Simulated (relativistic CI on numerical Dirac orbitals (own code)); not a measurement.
Level scheme of Cn XXXIX

Computed by Dirac-Coulomb-Breit CI, orbitals from a KLI potential per configuration, a model potential for QED, unscaled Slater integrals (own radial code, finite nucleus).

Configurations in the expansion (outside the closed core [Kr] 4d10 4f14): 5s2.5p6.5d6, 5s2.5p6.5d5.5f, 5s2.5p5.5d7, 5s2.5p4.5d8, 5s2.5p6.5d5.5g, 5s2.5p6.5d5.6s, 5s.5p6.5d7, 5s2.5p6.5d4.5f.6s, 5s2.5p6.5d5.6p, 5s2.5p6.5d4.6s2, 5p6.5d8, 5s2.5p6.5d5.6d, 5s2.5p6.5d5.7s, 5s.5p6.5d6.6s, 5s.5p6.5d5.6s2, 5p6.5d7.6s. Levels of other configurations are missing.

The lowest level is 5s2.5p6.5d6 3F_4, with 42 % of that term; Hund's rules for 5s2.5p6.5d6 give 5D with J = 4, of which the calculation keeps J, while another term leads.

```
No.   Configuration  Term  J  E (cm⁻¹)   %     Next component (%)  Lifetime (s)
  1     5s2.5p6.5d6    3F  4         0  42                  26 5D              
  2     5s2.5p6.5d6    3P  2     18615  37                  22 3D      2.19e+02
  3     5s2.5p6.5d6    3P  0     68393  58                  31 1S      4.16e-01
  4     5s2.5p6.5d6    5D  3    291247  56                  28 3F      1.61e-06
  5     5s2.5p6.5d6    5D  4    294975  46                  23 3H      1.83e-06
  6     5s2.5p6.5d6    5D  1    302716  42                  32 3P      1.40e-06
  7     5s2.5p6.5d6    3G  5    319528  62                  38 3H      8.08e-06
  8     5s2.5p6.5d6    3H  6    322897  64                  36 1I      4.65e-03
  9     5s2.5p6.5d6    3F  2    333696  46                  26 3P      2.82e-06
 10     5s2.5p6.5d6    3D  3    339039  34                  25 3G      4.66e-06
 11     5s2.5p6.5d6    3P  0    357921  57                  37 1S      9.21e-05
 12     5s2.5p6.5d6    3P  1    372954  72                  22 3D      3.69e-06
 13     5s2.5p6.5d6    1G  4    377673  48                  24 3F      9.02e-05
 14     5s2.5p6.5d6    1D  2    377773  27                  26 3D      2.04e-05
 15     5s2.5p6.5d6    3F  3    379466  58                  37 1F      7.57e-06
 16     5s2.5p6.5d6    5D  2    597672  66                  22 3P      7.88e-07
 17     5s2.5p6.5d6    5D  0    603398  66                  32 1S      7.06e-07
 18     5s2.5p6.5d6    3H  4    616970  42                  34 3F      1.01e-06
 19     5s2.5p6.5d6    5D  3    621675  35                  19 3D      1.06e-06
 20     5s2.5p6.5d6    3H  5    631059  62                  38 3G      1.71e-06
 21     5s2.5p6.5d6    1I  6    643429  64                  36 3H      2.94e-06
 22     5s2.5p6.5d6    3F  3    645451  44                  35 3G      1.53e-06
 23     5s2.5p6.5d6    3D  1    645772  51                  38 3P      1.24e-06
 24     5s2.5p6.5d6    1G  4    657553  48                  38 3G      2.09e-06
 25     5s2.5p6.5d6    3F  2    658479  35                  31 3P      1.83e-06
 26     5s2.5p6.5d6    3F  2    688650  64                  21 3P      1.18e-06
 27     5s2.5p6.5d6    3F  4    704253  61                  34 1G      1.90e-06
 28     5s2.5p6.5d6    1D  2    744282  73                  12 3P      2.18e-06
 29     5s2.5p6.5d6    1S  0    790480  77                  21 3P      1.66e-06
 30     5s2.5p6.5d6    3P  1    923748  57                  42 5D      5.08e-07
 31     5s2.5p6.5d6    1G  4    961064  34                  24 3F      7.58e-07
 32     5s2.5p6.5d6    3P  2    972669  27                  26 1D      7.76e-07
 33     5s2.5p6.5d6    3F  3    979009  36                  23 1F      8.13e-07
 34     5s2.5p6.5d6    3P  0   1267824  62                  22 1S      4.19e-07
 35     5p5.5d7(4F)   5G°  6   1630569  59                 34 3H°      6.67e-11
 36      5d5(2F).5f   3H°  4   1633861  17                 17 3G°      4.00e-10
 37      5d5(2F).5f   3G°  3   1639715  15                 14 3F°      1.47e-10
 38     5p5.5d7(2G)   3G°  5   1645249  41                 32 5F°      3.69e-11
 39     5p5.5d7(2D)   3P°  0   1653004  58                 33 1S°      6.13e-11
 40     5p5.5d7(2P)   3D°  3   1654578  38                 12 3F°      4.45e-11
 41      5d5(2F).5f   3F°  2   1656925  19                 15 3D°      1.64e-10
 42      5d5(2D).5f   3D°  1   1664807  21                 21 5D°      1.51e-10
 43     5p5.5d7(2P)   3P°  2   1674353  23                 17 3D°      2.04e-11
 44      5d5(2D).5f   3H°  5   1674563  18                 17 3G°      2.23e-10
 45      5d5(2D).5f   3P°  0   1682439  42                 39 5D°      1.77e-09
 46     5p5.5d7(2D)   3F°  4   1690414  36                 17 5D°      2.76e-11
 47     5p5.5d7(2D)   3P°  2   1713421  32                 28 1D°      3.90e-11
 48     5p5.5d7(4F)   3F°  4   1722873  37                 16 5D°      2.02e-11
 49     5p5.5d7(2D)   3D°  3   1752692  45                 11 3F°      9.85e-12
 50      5d5(2D).5f   3H°  6   1755045  28                 27 5G°      2.75e-09
 51     5p5.5d7(2P)   3D°  3   1759147  29                 11 3F°      2.34e-12
 52      5d5(2D).5f   3F°  4   1779749  17                 14 5F°      2.43e-12
 53     5p5.5d7(2D)   1P°  1   1780732  24                 24 3D°      1.36e-11
 54     5p5.5d7(2D)   3P°  1   1785365  21  13 5s2.5p6.5d5.5f 5D°      2.39e-12
 55      5d5(2D).5f   3G°  5   1810145  19                 16 3H°      2.05e-12
 56      5d5(2F).5f   3D°  2   1812673  19                 15 5D°      2.29e-12
 57  5s2.5p6.5d5.5f   3G°  3   1817107  18                 17 3F°      2.28e-12
 58      5d5(2D).5f   3D°  1   1867179  31                 19 5F°      2.30e-12
 59      5d5(4G).5f   5I°  4   1917258  17                 17 5F°      6.75e-10
 60      5d5(6S).5f   7F°  3   1918414  18                 18 3G°      3.21e-10
 61      5d5(6S).5f   7F°  2   1923484  19                 16 3F°      4.82e-11
 62      5d5(2F).5f   3P°  0   1924033  28                 25 5D°      2.29e-10
 63      5d5(6S).5f   7F°  1   1931190  26                 25 3D°      4.49e-11
 64     5p5.5d7(4F)   5G°  5   1935132  43                 12 3G°      5.65e-11
 65      5d5(4G).5f   5I°  5   1938336  18                 16 3H°      1.42e-10
 66      5d5(2G).5f   3K°  6   1940072  24                 24 3I°      7.35e-10
 67      5d5(4D).5f   5G°  3   1943223  18                 17 5H°      3.75e-11
 68  5s2.5p6.5d5.5f   3G°  5   1943564  18                 17 5F°      3.43e-10
 69  5s2.5p6.5d5.5f   3G°  4   1946075  17                 15 5H°      1.13e-10
 70      5d5(4D).5f   5G°  2   1948389  39                 17 3F°      1.47e-10
```

Energies count from the lowest computed level; ° marks odd parity; lifetimes are radiative, by E1, M1, E2, M2 decay to levels of this space only. Percentages are summed over parent terms; the parents shown are those of the largest component, closed shells are left out there.

The mean weight of the leading LS term, summed over parents, in these 70 levels is 39 %, and that of the leading jj configuration (from the same eigenvectors) 89 %, so jj coupling describes them better and the LS labels are nominal.

At this charge energies of transitions that change n are usually good to better than 1 %, and those within a shell (Δn = 0) to a few per cent. Terms inside the open d or f shell come out 10 to 20 % too wide with unscaled integrals.

LS names give the leading component of a level, which can be under half, so a name can repeat, a term be missing and a line seem to break the LS rules.

The calculation behind this needed 3.4 s of wall time on one thread (processor not recorded).
